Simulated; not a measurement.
`CBB([SiH3])Cl` + H₂ → `[SiH3]BCl` + `BC`  (hydrogenolysis of a B–B bond)

Program: an electronic-structure code. Geometries: PBE0-D4/def2-TZVP. ΔE: electronic, gas phase. CCSD(T)/CBS adds triple-zeta CCSD(T) − MP2 to the extrapolated MP2 energy (def2 sets, frozen cores). This one scheme is used for every species. Functionals use def2-TZVPP. B3LYP here is the variant with VWN-RPA as its local correlation; programs differ in this. Each species was taken in one conformer, which may not be the lowest.

`CBB([SiH3])Cl`:

```xyz
12

C     1.218    0.272   -1.687
B     0.303   -0.689   -0.868
B    -0.952   -0.213    0.098
Si   -0.733    0.175    2.078
Cl   -2.567   -0.005   -0.561
H     2.264   -0.043   -1.708
H     0.864    0.166   -2.726
H     1.155    1.332   -1.436
H     0.528   -1.871   -0.942
H     0.630   -0.149    2.583
H    -1.729   -0.603    2.866
H    -0.979    1.627    2.303
```

H₂:

Cartesian coordinates in Å:
```
H 0.280 0.235 0.075
H -0.280 -0.235 -0.075
```

`[SiH3]BCl`:

Cartesian coordinates in Å:
```
Si 0.379 -0.060 0.777
B -0.397 0.125 -1.075
Cl -2.044 -0.312 -1.419
H 1.548 -0.982 0.719
H -0.600 -0.576 1.769
H 0.876 1.271 1.229
H 0.237 0.535 -2.001
```

`BC`:

Z-matrix (Å, degrees):
```
C
B 1 1.548
H 1 1.091 2 115.2
H 1 1.105 2 103.3 3 -114.8
H 1 1.091 2 115.2 3 130.4
H 2 1.199 1 120.9 3 -157.0
H 2 1.199 1 120.9 3 26.7
```

```json
{"level": "PBE-D4", "ΔE (kcal/mol)": "-1.4", "difference from CCSD(T)/CBS": "3.7"}
{"level": "r2SCAN-D4", "ΔE (kcal/mol)": "-2.9", "difference from CCSD(T)/CBS": "2.2"}
{"level": "B3LYP-D4", "ΔE (kcal/mol)": "-4.4", "difference from CCSD(T)/CBS": "0.7"}
{"level": "ωB97M-V", "ΔE (kcal/mol)": "-5.6", "difference from CCSD(T)/CBS": "-0.5"}
{"level": "B2PLYP", "ΔE (kcal/mol)": "-6.8", "difference from CCSD(T)/CBS": "-1.7"}
{"level": "PBE0", "ΔE (kcal/mol)": "-4.9", "difference from CCSD(T)/CBS": "0.2"}
{"level": "MP2/def2-TZVPP", "ΔE (kcal/mol)": "-5.5", "difference from CCSD(T)/CBS": "-0.4"}
{"level": "SCS-MP2/def2-TZVPP", "ΔE (kcal/mol)": "-7.3", "difference from CCSD(T)/CBS": "-2.2"}
{"level": "CCSD(T)/def2-TZVPP", "ΔE (kcal/mol)": "-5.8", "difference from CCSD(T)/CBS": "-0.7"}
{"level": "MP2/def2-QZVPP", "ΔE (kcal/mol)": "-5.1", "difference from CCSD(T)/CBS": "0.0"}
{"level": "CCSD(T)/CBS", "ΔE (kcal/mol)": "-5.1", "difference from CCSD(T)/CBS": "0"}
```

Largest T1 diagnostic among the species: 0.014.

From PBE to PBE0 (25 % exact exchange), in def2-TZVPP and without D4, ΔE moves by −1.8 kcal/mol. In def2-TZVPP, CCSD(T) changes the Hartree–Fock value by +7.1 kcal/mol (the triples alone add +1.3 kcal/mol) and MP2 changes it by +7.4 kcal/mol.

CCSD(T)/CBS has its own doubt, a few kJ/mol and more with outer-core shells, so smaller differences from it don't rank the levels.

Wall-clock times of runs on species here (2 to 12 atoms): PBE0-D4/def2-TZVPP single point (4 runs), 0.05 to 2.1 s each on 2 to 4 threads; r2SCAN-D4/def2-TZVPP single point (4 runs), 0.2 to 3.7 s each on 2 to 4 threads; B97M-V/def2-TZVPP single point (3 runs), 0.15 to 6.5 s each on 2 threads; CCSD(T)/def2-TZVPP single point (4 runs), 0.1 to 46 s each on 2 to 4 threads, plus one NVIDIA H100 GPU for one of the runs; MP2/def2-QZVPP single point, 8.5 s on 4 threads; PBE0-D4/def2-TZVP vibrational analysis (3 runs), 0.15 to 48 s each on 2 threads. They ran on AMD EPYC 7R13 or AMD EPYC 9R45 (where recorded). Some hosts and some GPUs were shared, and the program was a development build.
